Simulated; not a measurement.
Born–Oppenheimer molecular dynamics of ClGaH₆N₂ (10 atoms, charge 0, multiplicity 1). It starts at the highest image of a converged band. Of that band: The profile has 3 maxima (images 2, 5, 7) with wells between them (images 3, 6): this band takes more than one step, which may be the mechanism or a detour left from its start path. Neighbouring images differ by up to 1.5 eV, so the band resolves the path poorly. A vibrational analysis at the climbing image gives one clearly imaginary mode, 1043i cm⁻¹: a first-order saddle point.

These are results of RKS BHLYP-D4/def2-SVP, not measurements.

| Property | Result |
| --- | --- |
| ensemble | NVE (velocity Verlet) |
| time step | 0.5 fs |
| steps asked | 200 |
| starting velocities drawn for | 100 K |
| seed | 2880 |

First frame:

```xyz
10
Properties=species:S:1:pos:R:3
Ga 0.015 0.499 -0.271
Cl -0.045 -0.248 2.198
N 1.594 0.229 -1.111
H 1.791 -0.665 -1.530
H 2.436 0.628 -0.731
N -1.647 0.160 -0.888
H -2.389 -0.094 -0.259
H -1.793 -0.228 -1.804
H 0.126 1.859 0.751
H 0.066 1.141 1.538
```

(1) How far do the bonds stretch over the last three quarters of this one trajectory? (Pairs bonded in most of those frames.)

Answers

(1) 
| bond | mean (Å) | spread (Å) | shortest | longest |
| --- | --- | --- | --- | --- |
| Ga1–N3 | 1.823 | 0.011 | 1.80 | 1.84 |
| Ga1–N6 | 1.832 | 0.017 | 1.80 | 1.86 |
| Ga1–H9 | 1.566 | 0.038 | 1.50 | 1.64 |
| Cl2–H10 | 1.294 | 0.050 | 1.22 | 1.38 |
| N3–H4 | 1.005 | 0.008 | 0.99 | 1.02 |
| N3–H5 | 1.006 | 0.011 | 0.99 | 1.02 |
| N6–H7 | 1.008 | 0.012 | 0.99 | 1.03 |
| N6–H8 | 1.008 | 0.016 | 0.98 | 1.03 |

Pairs bonded in part of these frames only: Ga1–Cl2 26 %.

Mean temperature of the second half: 560 K. The conserved energy stayed within 0.15 meV per atom of its start (net change -0.05 meV per atom), so the integration is sound. The kinetic energy rose, since the run started high on the potential surface and went downhill. It ends in pieces (ClH + GaH5N2), so much of that is their flight and rotation, not heat. A run of 0.1 ps of so small a system gives no equilibrium averages. The orbitals stay closed-shell, which can raise the energy where a bond breaks towards radicals; this wasn't checked here.

The run took 11 min on 2 threads of Arm Neoverse V1 (shared host), peak memory 0.26 GiB.
